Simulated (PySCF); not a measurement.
Input for PySCF:
```python
from pyscf import gto, scf, dft, solvent

mol = gto.M(
    atom='''
O    -1.324807   -0.678302    0.052920
Se   -0.017778    0.278053   -0.026471
O     1.400365   -0.503424    0.059583
''',
    basis='cc-pvdz',
    charge=0,
    spin=2,
    verbose=4,
)

mf = dft.UKS(mol)
mf.xc = 'b3lyp'
mf = mf.PCM()
mf.with_solvent.method = 'IEF-PCM'
mf.with_solvent.eps = 46.826
mf.kernel()
```

Predict the dipole moment from B3LYP/cc-pVDZ, IEF-PCM(dimethylsulfoxide) run with PySCF.

2.48 D

Give the number of basis functions at the level B3LYP/cc-pVDZ, IEF-PCM(dimethylsulfoxide).

55

Estimate the <S^2> that B3LYP/cc-pVDZ, IEF-PCM(dimethylsulfoxide) returns for this input.

2.016

These values belong to triplet selenium dioxide, as the input sets it (`spin=2`). The molecule's ground state is a singlet. The SCF solution isn't shown to be the lowest triplet either.
